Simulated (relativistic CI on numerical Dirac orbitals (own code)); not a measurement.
**Forbidden lines of Cm34+**

Computed by Dirac-Coulomb-Breit CI, orbitals from a KLI potential per configuration, a model potential for QED, unscaled Slater integrals (own radial code, finite nucleus).

Configurations in the expansion (outside the closed core [Kr]): 4d10.4f14.5s2, 4d10.4f14.5s.5p, 4d10.4f14.5s.5d, 4d10.4f14.5s.5f, 4d10.4f13.5s2.5p, 4d10.4f14.5p.5d, 4d10.4f14.5s.5g, 4d10.4f13.5s2.5d, 4d10.4f14.5s.6s, 4d10.4f14.5p.5g, 4d10.4f14.5d.5f, 4d10.4f14.5s.6p, 4d10.4f13.5s2.5f, 4d10.4f14.5s.6d, 4d10.4f13.5s2.6s, 4d9.4f14.5s2.5p, 4d10.4f14.5p2, 4d10.4f13.5p3, 4d10.4f13.5p2.5d, 4d10.4f14.5d2, 4d10.4f13.5p.5d2, 4d10.4f13.5d3, 4d10.4f14.5f2, 4d10.4f13.5p.5f2, 4d10.4f13.5d.5f2, 4d10.4f14.5p.5f, 4d10.4f13.5p2.5f, 4d10.4f13.5p.5d.5f, 4d10.4f14.5g2, 4d10.4f13.5p.5g2, 4d10.4f13.5d.5g2, 4d10.4f14.5d.5g, 4d10.4f13.5p.5d.5g, 4d10.4f13.5d2.5g. Double excitations out of closed p, d and f shells are left out; levels of such configurations are missing from the list, as are those of other unlisted configurations, and high levels can miss mixing partners. These lack a partner that the ground configuration has and come out too high: 4d10.4f13.5s2.6s, 4d9.4f14.5s2.5p, 4d10.4f13.5s2.5f.

```
λ vac (nm)                       Lower                       Upper  Type   A (s⁻¹)        gf  Branching (%)
    3.2138     4d10.4f14.5p2 3P_2 [17]    4d10.4f13.5p3 1G_4 [212]    E2  1.12e+07  1.56e-05            n/a
    3.2180      4d10.4f14.5p2 1D_2 [8]    4d10.4f13.5p3 3P_0 [122]    E2  3.00e+07  4.65e-06            n/a
    3.2248     4d10.4f14.5p2 3P_2 [17]    4d10.4f13.5p3 3F_2 [209]    E2  1.48e+07  1.15e-05            n/a
    3.2394     4d10.4f14.5p2 3P_2 [17]    4d10.4f13.5p3 3F_3 [204]    E2  6.65e+06  7.33e-06            n/a
    3.2682     4d10.4f14.5p2 1S_0 [18]    4d10.4f13.5p3 3F_2 [209]    E2  6.71e+06  5.37e-06            n/a
    3.2922      4d10.4f14.5s2 1S_0 [1]  4d10.4f13.5s2.5p 3F_2 [27]    E2  2.42e+07  1.97e-05           12.9
    3.3235     4d10.4f14.5p2 3P_2 [17]    4d10.4f13.5p3 1D_2 [189]    E2  1.34e+07  1.11e-05            n/a
    3.3567     4d10.4f14.5p2 3P_2 [17]    4d10.4f13.5p3 3F_3 [187]    E2  4.94e+07  5.84e-05            n/a
    3.3607      4d10.4f14.5p2 1D_2 [8]     4d10.4f13.5p3 3F_4 [97]    E2  5.79e+07  8.83e-05            n/a
    3.3615     4d10.4f14.5p2 3P_2 [17]    4d10.4f13.5p3 3F_4 [186]    E2  8.55e+07  1.30e-04            n/a
    3.3697     4d10.4f14.5p2 1S_0 [18]    4d10.4f13.5p3 1D_2 [189]    E2  4.82e+07  4.10e-05            n/a
    3.3755      4d10.4f14.5p2 3P_1 [7]     4d10.4f13.5p3 3F_2 [94]    E2  3.91e+07  3.34e-05            n/a
    3.3760      4d10.4f14.5p2 3P_1 [7]     4d10.4f13.5p3 3F_3 [93]    E2  7.08e+07  8.47e-05            n/a
    3.3941      4d10.4f14.5p2 3P_0 [4]     4d10.4f13.5p3 3D_2 [66]    E2  5.58e+07  4.82e-05            n/a
    3.4401      4d10.4f14.5s2 1S_0 [1]  4d10.4f13.5s2.5p 1D_2 [21]    E2  8.69e+07  7.71e-05           12.3
    4.3237      4d10.4f14.5p2 3P_1 [7]     4d10.4f13.5p3 3D_1 [73]    E2  1.28e+07  1.08e-05            n/a
    12.534   4d10.4f13.5s2.5p 3D_3 [9]  4d10.4f13.5s2.5p 1F_3 [22]    M1  3.09e+06  5.09e-05            2.4
    12.685  4d10.4f13.5s2.5p 3G_3 [11]  4d10.4f13.5s2.5p 3G_4 [26]    M1  4.10e+06  8.89e-05           80.2
    12.858  4d10.4f13.5s2.5p 3G_4 [10]  4d10.4f13.5s2.5p 3G_5 [19]    M1  4.01e+06  1.09e-04           80.3
    13.515   4d10.4f14.5s.5p 3P°_1 [3]   4d10.4f14.5s.5p 3P°_2 [5]    M1  3.75e+06  5.14e-05           78.9
```

Terms are leading LS components. Brackets give the number of a level in order of energy, since labels repeat. The list gives strong lines, with weight on those to low levels, among the lowest 400 of 10579 levels, so that lines to higher ones, which can be the strongest, are missing. Levels whose partners in the same complex of configurations lie outside the list can be far off, and so can their lines. Rates are taken at the computed energies, electric ones in the length gauge.

At this charge energies of transitions that change n are usually good to better than 1 %, and those within a shell (Δn = 0) to a few per cent.

LS names give the leading component of a level, which can be under half, so a name can repeat, a term be missing and a line seem to break the LS rules.

Run time: the calculation behind this needed 8.9 s of wall time on one thread of AMD EPYC 9R45 (Zen 5). The host was shared with other jobs, which can slow a run.
